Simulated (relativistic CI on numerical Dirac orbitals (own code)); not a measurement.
## Electric-dipole transitions in Ds⁴⁶⁺

These numbers are calculated, not measured: Dirac-Coulomb-Breit CI, separate exchange-only KLI orbitals for each configuration, QED by a radiative potential, unscaled Slater integrals (own radial code, finite nucleus).

Configurations in the expansion (outside the closed core [Kr] 4d10): 4f¹⁴5s²5p², 4f¹⁴5s5p³, 4f¹⁴5s²5p5d, 4f¹⁴5p⁴, 4f¹⁴5s²5d², 4f¹⁴5s²5p5f, 4f¹⁴5s5p²5d, 4f¹⁴5s²5p5g, 4f¹⁴5s²5f², 4f¹⁴5s5p²5f, 4f¹⁴5p²5d², 4f¹²5s²5p⁴, 4f¹⁴5s²5d5f, 4f¹⁴5s5p²5g, 4f¹⁴5s²5p6s, 4f¹⁴5p³5d. Levels of other configurations are missing.

```csv
λ vac (Å),Lower,Upper,A (s⁻¹),E lower (Ry),E upper (Ry)
29.588,4f¹⁴5s²5p5d ³F°2 [6],4f¹⁴5s²5d² ³F2 [72],6.04e+12,29.2553,60.0542
29.986,4f¹⁴5s²5p² ³P1 [2],4f¹⁴5s²5p5d ³P°1 [26],5.26e+12,17.2381,47.6279
29.999,4f¹⁴5s²5p² ³P0 [1],4f¹⁴5s²5p5d ³D°1 [7],8.40e+12,0.0000,30.3771
30.065,4f¹⁴5s5p³ ³D°1 [5],4f¹⁴5s5p²5d ³F2 [53],5.90e+12,26.1207,56.4308
30.143,4f¹⁴5s²5p² ³P1 [2],4f¹⁴5s²5p5d ³D°2 [23],3.10e+12,17.2381,47.4694
30.160,4f¹⁴5s²5p5d ³P°2 [8],4f¹⁴5s²5d² ³P2 [82],5.18e+12,32.8823,63.0968
30.199,4f¹⁴5s5p³ ³P°2 [4],4f¹⁴5s5p²5d ³D2 [44],6.37e+12,25.1883,55.3642
30.250,4f¹⁴5s²5p5f ³G4 [28],4f¹⁴5s²5d5f ³H°5 [173],5.81e+12,48.4983,78.6233
30.271,4f¹⁴5s²5p² ¹D2 [3],4f¹⁴5s²5p5d ³F°3 [25],5.43e+12,17.4963,47.5995
30.280,4f¹⁴5s5p³ ³D°1 [5],4f¹⁴5s5p²5d ³D1 [49],7.99e+12,26.1207,56.2150
30.280,4f¹⁴5s²5p5d ³F°3 [9],4f¹⁴5s²5d² ¹G4 [81],6.07e+12,32.9116,63.0058
30.323,4f¹⁴5s5p³ ³P°2 [4],4f¹⁴5s5p²5d ³D3 [42],4.98e+12,25.1883,55.2408
30.355,4f¹⁴5s5p³ ³D°3 [17],4f¹⁴5s5p²5d ³F4 [117],4.69e+12,42.6963,72.7164
30.403,4f¹⁴5s²5p² ¹D2 [3],4f¹⁴5s²5p5d ³D°2 [23],4.03e+12,17.4963,47.4694
30.512,4f¹⁴5s²5p5f ³G3 [22],4f¹⁴5s²5d5f ³H°4 [166],6.70e+12,47.3750,77.2413
30.706,4f¹⁴5s²5p5d ³D°1 [7],4f¹⁴5s²5d² ³F2 [72],7.21e+12,30.3771,60.0542
34.567,4f¹⁴5s²5p² ³P1 [2],4f¹⁴5s5p³ ³S°1 [19],4.04e+12,17.2381,43.6001
34.712,4f¹⁴5s²5p5d ³F°2 [6],4f¹⁴5s5p²5d ³G3 [48],3.70e+12,29.2553,55.5074
34.875,4f¹⁴5s²5p² ¹D2 [3],4f¹⁴5s5p³ ¹D°2 [20],4.34e+12,17.4963,43.6260
34.976,4f¹⁴5s²5p5d ³D°1 [7],4f¹⁴5s5p²5d ³F2 [53],4.65e+12,30.3771,56.4308
35.432,4f¹⁴5s5p²5d ³D3 [14],4f¹⁴5p³5d ³F°4 [96],2.93e+12,40.6895,66.4084
35.578,4f¹⁴5s²5p5d ³P°2 [8],4f¹⁴5s5p²5d ³D3 [64],3.50e+12,32.8823,58.4953
50.292,4f¹⁴5s²5p5d ³F°2 [6],4f¹⁴5s²5p5f ³G3 [22],1.23e+12,29.2553,47.3750
56.685,4f¹⁴5s²5p² ³P2 [10],4f¹⁴5s²5p5d ³D°3 [32],1.88e+12,34.9485,51.0246
56.765,4f¹⁴5s²5p5d ³D°3 [32],4f¹⁴5s²5p5f ¹G4 [100],2.56e+12,51.0246,67.0779
58.250,4f¹⁴5s²5p² ³P1 [2],4f¹⁴5s²5p5d ³P°2 [8],9.18e+11,17.2381,32.8823
58.341,4f¹⁴5s²5p5d ³P°2 [8],4f¹⁴5s²5p5f ³D3 [29],9.79e+11,32.8823,48.5019
58.464,4f¹⁴5s²5p5d ³F°3 [9],4f¹⁴5s²5p5f ³G4 [28],8.74e+11,32.9116,48.4983
58.787,4f¹⁴5s5p³ ³P°2 [4],4f¹⁴5s5p²5d ³D3 [14],7.98e+11,25.1883,40.6895
59.114,4f¹⁴5s²5p² ¹D2 [3],4f¹⁴5s²5p5d ³F°3 [9],8.09e+11,17.4963,32.9116
```

Terms are leading LS components. Brackets give the number of a level in order of energy, since labels repeat. The list gives strong lines, with weight on those to low levels, without lines whose two gauges differ by over a factor of 2.5, among the lowest 200 of 598 levels, so that lines to higher ones, which can be the strongest, are missing. Levels whose partners in the same complex of configurations lie outside the list can be far off, and so can their lines. Rates are taken at the computed energies, electric ones in the length gauge.

At this charge energies of transitions that change n are usually good to better than 1 %, and those within a shell (Δn = 0) to a few per cent.

Task: From the table, what is the radiative lifetime of 4f¹⁴5s²5d² ³F2?

Result: The listed rates from this level add up to about 1.33e+13 s⁻¹, 99 % of its decay; with all channels τ = 7.48e-14 s.

LS names give the leading component of a level, which can be under half, so a name can repeat, a term be missing and a line seem to break the LS rules.

The run behind this needed 2.2 s on one thread (processor not recorded).
